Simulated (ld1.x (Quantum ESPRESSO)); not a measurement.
## S (Z = 16): RRKJ pseudisation with PBE, scalar-relativistic reference atom.

sulfur, norm-conserving RRKJ (Kleinman–Bylander form), made with ld1.x (Quantum ESPRESSO) 7.5 (PBE, scalar-relativistic). Core [Ne], reference 3s2 3p2 (charge +2). Waves: 3s (bound): rc 1.40 bohr; 3p (bound): rc 1.05 bohr. Local part: the p channel. Core correction: none.

All-electron outer shells of the reference configuration (PBE, scalar-relativistic, ld1.x):

| shell | level (eV) | outermost node (bohr) | outermost maximum (bohr) |
| --- | --- | --- | --- |
| 3s | -39.40 | 0.60 | 1.37 |
| 3p | -27.98 | 0.57 | 1.50 |

Task: Does the generator finish with these settings?

Result: No. ld1.x (Quantum ESPRESSO) 7.5 stopped with "compute_phi: phi has nodes before r_c": the RRKJ expansion in Bessel functions gave a pseudo-wave with a node inside its radius. Before that it printed "This function has    1 nodes for 0 < r <    1.387".

The run behind this lasted 0.72 s of wall time on one thread (processor not recorded).
